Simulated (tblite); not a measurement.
A geometry optimisation, step by step.

Compound: C₄H₆F₂NO (doublet state).
Numbering: `[H]/[N:3]=[C:2](/[CH3:1])[CH2:4][O:5][C:6]([F:7])[F:8]` (hydrogens: H9, H10, H11 on C1; H12 on N3; H13, H14 on C4)
Bond orders are those of one Lewis drawing.

Computed with GFN2-xTB (tblite), gas phase: L-BFGS steps from a force-field or distance-geometry start until the largest atomic force falls under 0.01 eV/Å. 5 of its 117 geometries are shown.

Step 0: E = -760.7412 eV, largest atomic force 2.311 eV/Å
```
atom  x, y, z in Å  |  force x, y, z in eV/Å
C1     -1.491   -1.161   -0.330    0.251  -0.421   0.341
C2     -1.107    0.238    0.026   -1.386   1.516   1.012
N3     -1.934    1.026    0.590    0.020  -0.724  -0.439
C4      0.312    0.671   -0.273   -1.400   1.054   0.539
O5      1.118   -0.206    0.459    2.193  -0.628   0.369
C6      2.452   -0.015    0.337   -0.990   0.564   0.191
F7      3.175    0.146    1.462   -0.173  -0.494  -0.775
F8      3.085   -0.531   -0.731    0.131  -0.058   0.573
H9     -2.388   -1.166   -0.982    0.591  -0.080   0.520
H10    -1.704   -1.733    0.622    0.140   0.578  -1.163
H11    -0.613   -1.607   -0.844   -0.793  -0.016   0.289
H12    -1.704    1.999    0.854    0.343  -0.875  -0.381
H13     0.429    0.621   -1.342    0.575   0.092  -0.555
H14     0.370    1.717    0.129    0.499  -0.507  -0.521
```

Step 29: E = -761.1763 eV, largest atomic force 0.359 eV/Å
```
atom  x, y, z in Å  |  force x, y, z in eV/Å
C1     -1.431   -1.174   -0.276   -0.022   0.175   0.033
C2     -1.144    0.259    0.030    0.216   0.179   0.079
N3     -2.055    0.997    0.473   -0.009   0.044  -0.087
C4      0.288    0.736   -0.224    0.180   0.036   0.156
O5      1.167   -0.020    0.619   -0.010   0.098  -0.017
C6      2.478    0.119    0.390   -0.102  -0.213   0.087
F7      3.214   -0.429    1.368   -0.061   0.058  -0.349
F8      2.907   -0.307   -0.829    0.046   0.060   0.262
H9     -2.346   -1.200   -0.857   -0.053  -0.168  -0.128
H10    -1.631   -1.708    0.651    0.112  -0.016  -0.024
H11    -0.611   -1.643   -0.812   -0.091  -0.007   0.062
H12    -1.809    1.968    0.668    0.004  -0.154  -0.014
H13     0.589    0.598   -1.273   -0.191   0.032   0.066
H14     0.383    1.802    0.050   -0.019  -0.126  -0.126
```

Step 58: E = -761.2432 eV, largest atomic force 0.118 eV/Å
```
atom  x, y, z in Å  |  force x, y, z in eV/Å
C1     -1.284   -1.158   -0.174   -0.035  -0.012   0.002
C2     -1.144    0.318   -0.001    0.016  -0.064  -0.019
N3     -2.148    1.029    0.229    0.034   0.017  -0.061
C4      0.287    0.829   -0.152   -0.030  -0.049  -0.011
O5      1.102    0.062    0.717    0.012   0.073   0.007
C6      2.420   -0.030    0.488   -0.006   0.038   0.003
F7      2.935   -1.142    1.030    0.036  -0.031  -0.023
F8      2.823    0.067   -0.798   -0.017  -0.012  -0.002
H9     -2.252   -1.390   -0.605   -0.050   0.010   0.006
H10    -1.233   -1.637    0.804    0.075   0.018  -0.047
H11    -0.490   -1.553   -0.804   -0.050  -0.023   0.068
H12    -1.969    2.022    0.347   -0.051   0.058   0.028
H13     0.580    0.684   -1.201    0.097   0.061   0.028
H14     0.372    1.897    0.098   -0.031  -0.082   0.022
```

Step 87: E = -761.3501 eV, largest atomic force 0.072 eV/Å
```
atom  x, y, z in Å  |  force x, y, z in eV/Å
C1     -1.107   -1.179    0.028    0.008   0.001   0.015
C2     -1.077    0.304   -0.088    0.003   0.017  -0.012
N3     -2.124    0.938   -0.361    0.031  -0.015   0.031
C4      0.278    0.990    0.070   -0.009   0.010  -0.021
O5      1.187    0.266    0.924    0.042   0.005  -0.010
C6      2.278   -0.294    0.454   -0.028  -0.032   0.043
F7      2.254   -1.645    0.327   -0.041   0.051  -0.030
F8      2.818    0.219   -0.669    0.009  -0.014  -0.007
H9     -2.130   -1.512    0.171    0.009  -0.008  -0.029
H10    -0.481   -1.511    0.853   -0.029  -0.004   0.020
H11    -0.717   -1.619   -0.890    0.013  -0.007   0.009
H12    -2.044    1.948   -0.444   -0.003  -0.012   0.009
H13     0.717    1.118   -0.926    0.006   0.024   0.003
H14     0.147    1.977    0.528   -0.012  -0.016  -0.021
```

Step 116: E = -761.3719 eV, largest atomic force 0.006 eV/Å
```
atom  x, y, z in Å  |  force x, y, z in eV/Å
C1     -1.049   -1.174    0.030    0.003   0.002   0.001
C2     -1.062    0.311   -0.070    0.003  -0.003   0.000
N3     -2.143    0.918   -0.256   -0.005   0.003   0.000
C4      0.280    1.026    0.021    0.002  -0.001   0.004
O5      1.217    0.352    0.901   -0.001  -0.005   0.000
C6      2.227   -0.328    0.432   -0.004   0.002  -0.004
F7      2.067   -1.668    0.303    0.004   0.001   0.002
F8      2.823    0.119   -0.694    0.000  -0.005  -0.004
H9     -2.060   -1.553   -0.066   -0.005   0.000  -0.002
H10    -0.633   -1.474    0.991    0.003   0.001   0.003
H11    -0.422   -1.600   -0.752    0.005  -0.004  -0.001
H12    -2.100    1.932   -0.310    0.000   0.003  -0.004
H13     0.707    1.109   -0.985   -0.002   0.004   0.004
H14     0.149    2.031    0.432   -0.001   0.002   0.002
```

Q: Summarise the path.

A: The energy falls by 0.6307 eV from step 0 to step 116; nine tenths of that is first reached at step 74. It falls at every step. The largest force goes from 2.311 to 0.006 eV/Å. Among the bonds C4–O5 changes most, from 1.398 to 1.452 Å; the atoms move by 0.960 Å rms after alignment.

Q: Follow the three bonds and two angles with the largest change from start to end.

A: 
| step | E above end (eV) | largest force (eV/Å) | C4–O5 (Å) | O5–C6 (Å) | C1–H10 (Å) | F7–C6–F8 (°) | C2–C4–O5 (°) |
| --- | --- | --- | --- | --- | --- | --- | --- |
| 0 | 0.6307 | 2.311 | 1.398 | 1.353 | 1.131 | 117.2 | 104.9 |
| 5 | 0.2625 | 0.261 | 1.460 | 1.322 | 1.084 | 110.6 | 107.3 |
| 10 | 0.2405 | 0.098 | 1.449 | 1.322 | 1.088 | 109.3 | 108.1 |
| 15 | 0.2330 | 0.105 | 1.442 | 1.324 | 1.088 | 109.5 | 108.7 |
| 20 | 0.2293 | 0.081 | 1.447 | 1.326 | 1.087 | 108.8 | 108.4 |
| 25 | 0.2178 | 0.217 | 1.432 | 1.330 | 1.089 | 109.6 | 108.4 |
| 30 | 0.1898 | 0.191 | 1.431 | 1.336 | 1.088 | 109.8 | 108.2 |
| 35 | 0.1676 | 0.121 | 1.424 | 1.340 | 1.089 | 109.4 | 108.6 |
| 40 | 0.1610 | 0.081 | 1.421 | 1.342 | 1.089 | 109.2 | 109.5 |
| 45 | 0.1564 | 0.124 | 1.419 | 1.343 | 1.087 | 109.1 | 109.9 |
| 50 | 0.1475 | 0.211 | 1.418 | 1.343 | 1.090 | 108.8 | 108.4 |
| 55 | 0.1366 | 0.142 | 1.417 | 1.340 | 1.088 | 109.8 | 108.3 |
| 61 | 0.1184 | 0.200 | 1.416 | 1.340 | 1.089 | 109.2 | 107.3 |
| 66 | 0.1053 | 0.166 | 1.418 | 1.340 | 1.093 | 108.6 | 108.6 |
| 71 | 0.0812 | 0.198 | 1.424 | 1.333 | 1.087 | 108.8 | 110.0 |
| 76 | 0.0501 | 0.204 | 1.432 | 1.328 | 1.089 | 107.9 | 111.2 |
| 81 | 0.0294 | 0.138 | 1.438 | 1.318 | 1.088 | 107.6 | 113.0 |
| 86 | 0.0225 | 0.069 | 1.443 | 1.312 | 1.087 | 108.0 | 113.3 |
| 91 | 0.0198 | 0.061 | 1.445 | 1.308 | 1.087 | 107.6 | 113.6 |
| 96 | 0.0134 | 0.115 | 1.444 | 1.308 | 1.089 | 107.9 | 113.5 |
| 101 | 0.0074 | 0.085 | 1.448 | 1.306 | 1.090 | 107.8 | 113.3 |
| 106 | 0.0012 | 0.055 | 1.451 | 1.305 | 1.090 | 107.5 | 113.3 |
| 111 | 0.0002 | 0.016 | 1.452 | 1.304 | 1.088 | 107.4 | 112.8 |
| 116 | 0.0000 | 0.006 | 1.452 | 1.304 | 1.089 | 107.5 | 112.8 |

What follows is the cost of the whole relaxation. The run took 0.47 s wall on an Arm Neoverse V2 with one thread, no GPU, shared host with 96 logical CPUs at a one-minute load of 50.
